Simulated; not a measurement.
A set of 12 reactions (isomerisation), with CCSD(T)/CBS values in kJ/mol:

```
                                  reaction      ΔE
     `[CH3][SbH][CH2]N` → `C[CH](N)[SbH2]`    18.0
               `C=NC[SiH3]` → `C=C[SiH2]N`  -130.5
        `O=C(O)C[SiH2]F` → `O=C[SiH](O)CF`   190.5
`C=C[O][AlH][OH]` → `C=[CH][Al]([OH])[OH]`   -71.8
                 `BC(O)C(=C)N` → `COCBC=N`    32.8
                        `CBC=O` → `BC1CO1`   108.5
            `CB(C)N[SiH3]` → `BN[SiH](C)C`    -6.5
                   `BOC(=C)N` → `BNC(C)=O`   -90.0
             `CB(F)O[SiH3]` → `CBO[SiH2]F`     1.8
  `C[Si](N)(O)[SiH3]` → `C[SiH2][SiH](N)O`     9.4
        `BC(=C)O[SiH2]F` → `BO[SiH](F)C=C`  -192.1
                  `CC=C=CN` → `CC1(C)C=N1`    19.7
```

Gas-phase electronic energies from the program, PBE0-D4/def2-TZVP geometries. CBS: MP2 limit from def2 TZ/QZ plus the TZ coupled-cluster correction, frozen cores. DFT in def2-TZVPP. def2 core potentials past Kr. For Sb outer-core shells are correlated without core-valence functions, which leaves a few kJ/mol of doubt a bond. One conformer a species, not always the lowest.

Task: Give the mean, mean absolute and largest difference (level minus CCSD(T)/CBS, kJ/mol) for: r2SCAN-D4, ωB97M-V, B2PLYP, PBE, r2SCAN, PBE0, HF/def2-TZVPP, CCSD/def2-TZVPP, CCSD(T)/def2-TZVPP, MP2/def2-QZVPP, SCS-MP2/def2-QZVPP, HF/CBS(def2), MP2/CBS(def2), CCSD/CBS(def2). (An estimate is asked.)

Result: The calculation gave: 
```
             level  mean  mean absolute  largest
         r2SCAN-D4   4.5            5.8     10.3
           ωB97M-V   1.2            2.6      7.5
            B2PLYP   2.1            4.2     11.4
               PBE   5.5            7.4     19.6
            r2SCAN   4.5            5.7     10.6
              PBE0   3.6            6.2     11.2
     HF/def2-TZVPP   1.3            9.0    -19.3
   CCSD/def2-TZVPP  -0.1            3.0     -7.2
CCSD(T)/def2-TZVPP   0.4            3.1      7.5
    MP2/def2-QZVPP  -1.2            5.1    -12.4
SCS-MP2/def2-QZVPP  -1.7            2.7    -10.2
      HF/CBS(def2)   1.0            8.9    -19.7
     MP2/CBS(def2)  -1.2            5.6     12.9
    CCSD/CBS(def2)  -0.5            1.2     -2.9
```

The largest T1 diagnostic in the set is 0.016, for `CBC=O` (customary mark 0.02).

CCSD(T)/CBS is a level of theory with its own doubt, and the functionals carry their triple-zeta basis error, so these figures describe this set and don't rank the functionals.

Wall-clock times of runs on species here (9 to 15 atoms): PBE0-D4/def2-TZVPP single point (24 runs), 1.9 to 7 s each on 2 to 4 threads, plus one NVIDIA H100 GPU for one of the runs; B97M-V/def2-TZVPP single point (8 runs), 7 to 21 s each on 2 to 4 threads; PBE0-D4/def2-TZVP relaxation (24 runs), 15 s to 2.2 min each on 2 to 4 threads, plus one NVIDIA H100 GPU for one of the runs; CCSD(T)/def2-TZVPP single point (24 runs), 6 s to 14 min each on 2 to 4 threads, plus one NVIDIA H100 GPU for one of the runs. They ran on various AMD EPYC, Arm Neoverse and Intel Xeon processors (where recorded). Some hosts and some GPUs were shared, so the times are rough. The program was a development build.
